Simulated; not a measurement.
Reactions of CH4BrInO, SMILES `O[CH2][InH][Br]`.

Isolated molecules relaxed with PBE0-D4/def2-TZVP; ΔE leaves out vibrations. CCSD(T)/CBS is the MP2 limit (def2-TZVPP, def2-QZVPP) plus CCSD(T) − MP2 in def2-TZVPP, frozen cores. This one scheme is used for every species. DFT in def2-TZVPP. def2 core potentials past Kr. For Br, I, In outer-core shells are correlated without core-valence functions, which leaves a few kJ/mol of doubt a bond. Scalar relativity is left out up to krypton. Each species was taken in one conformer, which may not be the lowest.

```tsv
reaction	PBE-D4 (kJ/mol)	CCSD/CBS(def2) (kJ/mol)	B2PLYP (kJ/mol)	PBE0-D4 (kJ/mol)
`O[CH2][InH][Br]` + `C=C(C)C` → `[CH3][InH][Br]` + `C=C(C)CO`	-15	-27	-25	-21
`O[CH2][InH][Br]` + H₂O → `[OH][InH][Br]` + CH₃OH	-41	-54	-57	-43
`O[CH2][InH][Br]` → `[OH][InH][CH2]Br`	72	62	64	77
`O[CH2][InH][Br]` + HI → `O[CH2][InH][I]` + HBr	-9	-10	-7	-9
`O[CH2][InH][Br]` + `CBC` → `[Br][InH2]` + `CBCCO`	21	11	14	11
`O[CH2][InH][Br]` + `OC(F)F` → `OCOC(F)F` + `[Br][InH2]`	31	24	22	23
`O[CH2][InH][Br]` + HBr → `[Br][InH][Br]` + CH₃OH	-144	-165	-162	-158
`O[CH2][InH][Br]` + `CN(C)B(N)N` → `C[N](C)[InH][Br]` + `NB(N)CO`	37	25	30	37
`O[CH2][InH][Br]` → `[CH3][In]([OH])[Br]`	-135	-155	-152	-137
`O[CH2][InH][Br]` + `O[SiH3]` → `[SiH3][O][InH][Br]` + CH₃OH	-58	-81	-77	-65
```

Question: Give the CCSD(T)/CBS values in the same order. (Best estimate.)

Answer: Computed: -25, -51, 58, -11, 14, 27, -160, 25, -155, -78 kJ/mol.

Largest T1 diagnostic: 0.014, for `C[N](C)[InH][Br]`.

Wall times of runs on species here (2 to 16 atoms): PBE-D4/def2-TZVPP single point (23 runs), 0.25 to 4.2 s each on 2 to 4 threads, plus one NVIDIA H100 GPU for one of the runs; PBE0-D4/def2-TZVP vibrational analysis (22 runs), 0.8 s to 5.5 min each on 2 to 4 threads, plus one NVIDIA H100 GPU for 2 of the runs. They ran on various AMD EPYC, Arm Neoverse and Intel Xeon processors (where recorded). Some hosts and some GPUs were shared with other jobs. The program was a development build.
